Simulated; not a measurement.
Results of a calculation; reference values are marked as such.
Sg3+, 103 electrons, occupied as [Hg] 5f14 6p5.5 6d3 7s0.5 (fractional occupations, a model configuration). Code: a radial shooting solver on a logarithmic mesh with Libxc functionals. Model: Dirac Kohn-Sham, LDA (Slater exchange, Perdew-Wang correlation), spin-unpolarised, spherical densities, point nucleus; open shells fill j = l - 1/2 first.

Unscreened Slater integrals over Kohn-Sham orbitals (eV). Large and small components are both included. Empty in this configuration: 6d5/2.

| integral | value |
|---|---|
| F0(7s1/2,7s1/2) | 9.7028 |
| F0(7s1/2,6d3/2) | 10.793 |
| G2(7s1/2,6d3/2) | 3.7895 |
| F0(7s1/2,5f7/2) | 12.228 |
| G3(7s1/2,5f7/2) | 0.66703 |
| F0(7s1/2,5f5/2) | 12.257 |
| G3(7s1/2,5f5/2) | 0.64039 |
| F0(7s1/2,6d5/2) | 10.625 |
| G2(7s1/2,6d5/2) | 4.1392 |
| F0(6d3/2,6d3/2) | 12.919 |
| F2(6d3/2,6d3/2) | 6.9389 |
| F0(6d3/2,5f7/2) | 15.970 |
| F2(6d3/2,5f7/2) | 5.0416 |
| G3(6d3/2,5f7/2) | 1.8456 |
| G5(6d3/2,5f7/2) | 1.4357 |
| F0(6d3/2,5f5/2) | 16.026 |
| F2(6d3/2,5f5/2) | 4.9179 |
| G1(6d3/2,5f5/2) | 2.0681 |
| G3(6d3/2,5f5/2) | 1.7194 |
| F0(6d3/2,6d5/2) | 12.576 |
| F2(6d3/2,6d5/2) | 6.7429 |
| G2(6d3/2,6d5/2) | 6.7175 |
| G4(6d3/2,6d5/2) | 4.5056 |
| F0(5f7/2,5f7/2) | 28.239 |
| F2(5f7/2,5f7/2) | 14.196 |
| F4(5f7/2,5f7/2) | 9.3665 |
| F6(5f7/2,5f7/2) | 6.9190 |
| F0(5f7/2,5f5/2) | 28.611 |
| F2(5f7/2,5f5/2) | 14.382 |
| F4(5f7/2,5f5/2) | 9.4927 |
| G2(5f7/2,5f5/2) | 14.348 |
| G4(5f7/2,5f5/2) | 9.4742 |
| G6(5f7/2,5f5/2) | 7.0012 |
| F0(5f7/2,6d5/2) | 15.247 |
| F2(5f7/2,6d5/2) | 4.5480 |
| F4(5f7/2,6d5/2) | 2.2816 |
| G1(5f7/2,6d5/2) | 1.8457 |
| G3(5f7/2,6d5/2) | 1.5493 |
| G5(5f7/2,6d5/2) | 1.2163 |
| F0(5f5/2,5f5/2) | 28.998 |
| F2(5f5/2,5f5/2) | 14.589 |
| F4(5f5/2,5f5/2) | 9.6372 |
| F0(5f5/2,6d5/2) | 15.295 |
| F2(5f5/2,6d5/2) | 4.4305 |
| F4(5f5/2,6d5/2) | 2.1897 |
| G1(5f5/2,6d5/2) | 1.6782 |
| G3(5f5/2,6d5/2) | 1.4401 |
| G5(5f5/2,6d5/2) | 1.1388 |
| F0(6d5/2,6d5/2) | 12.265 |
| F2(6d5/2,6d5/2) | 6.5985 |
| F4(6d5/2,6d5/2) | 4.4242 |

Run time: the calculation behind this took 0.27 s (wall time) on one thread (processor not recorded).
